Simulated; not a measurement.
Species: Fm XCII. Configuration: [He] 2s2 2p5 (the NIST ground configuration). All-electron calculation, Dirac Kohn-Sham, LB94 model potential, spin-unpolarised, spherical densities, finite nucleus; open shells fill j = l - 1/2 first; Fermi nuclear charge, rms radius 5.89 fm (estimated from 0.836 A^(1/3) + 0.57 fm). Program: a radial shooting solver on a logarithmic mesh with Libxc functionals.

Normalised radial functions P(r) = r R(r) (large component), r in bohr:

```
   r/bohr * 2s1/2, o 2p1/2, + 3s1/2 (the largest magnitude, 4.54, reaches the edge; | marks zero, & curves that meet)
 0.001046                             | o  +   *
  0.00144                             |  o  +    *
 0.001967                             |  o   +    *
 0.002709                             |    o +      *
 0.003731                             |     o +      *
 0.005097                             |       &      *
 0.007019                             |      +   o *
 0.009589                             |   +    *     o
  0.01321                             + *                o
  0.01804                      * +    |                       o
  0.02484           *       +         |                          o
  0.03421    *            +           |                          o
  0.04674  *                   +      |                      o
  0.06437         *                   |   +           o
  0.08794                  *          |       o       +
   0.1211                          *  | o                +
   0.1654                            *o            +
   0.2278                             &   +
   0.3138                             &+
```

2s1/2: eigenvalue -37575 eV, 1 radial node at r = 0.0143 bohr, <r> = 0.0487 bohr, 90 % of the charge inside 0.0774 bohr. 2p1/2: eigenvalue -36940 eV, 0 radial nodes, <r> = 0.0387 bohr, 90 % of the charge inside 0.0662 bohr. 3s1/2 (empty): eigenvalue -15587.1 eV, 2 radial nodes at r = 0.0133, 0.0583 bohr, <r> = 0.119 bohr, 90 % of the charge inside 0.175 bohr.

The calculation behind this took 0.04 s on one thread (processor not recorded).
